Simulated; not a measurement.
Spin states of [Zn(Me)(OH)]+, started from a rough parent molecule geometry. Each multiplicity (2, 4) was relaxed separately from this start (or a copy with other small noise):

```xyz
7

Zn     0.0635    -0.4851     0.5901
C     -0.1243     1.1364    -0.6136
H     -0.8507     1.8133    -0.2255
H     -0.4623     0.7880    -1.5651
H      0.8301     1.6435    -0.7439
O      0.3032    -2.1759     0.8941
H      0.2404    -2.7203     1.6639
```

Charge 1. Energies are electronic, without zero-point terms. Only these multiplicities were tried. The multiplicity alone is fixed; the spatial state is the one that the search reached.

Results with PBE0/def2-TZVP (unrestricted):

```
state    ΔE (kcal/mol)  <S²>  point group                                                                bonding  Hessian
-------  -------------  ----  -----------  ---------------------------------------------------------------------  -------
doublet            0.0  0.77           C1                                                 same bonds, bent, 163°  minimum
quartet           66.3  3.76           C1  complex of CH3 + HOZn (closest contact Zn···C 2.7 Å, total charge +1)  minimum
```

- doublet: distances Zn1–C2 2.077 Å, Zn1–O6 1.782 Å; angles at Zn1 163°.
- quartet: distances Zn1–O6 2.200 Å.

quartet: Which piece holds the charge and spin is not read from the run.
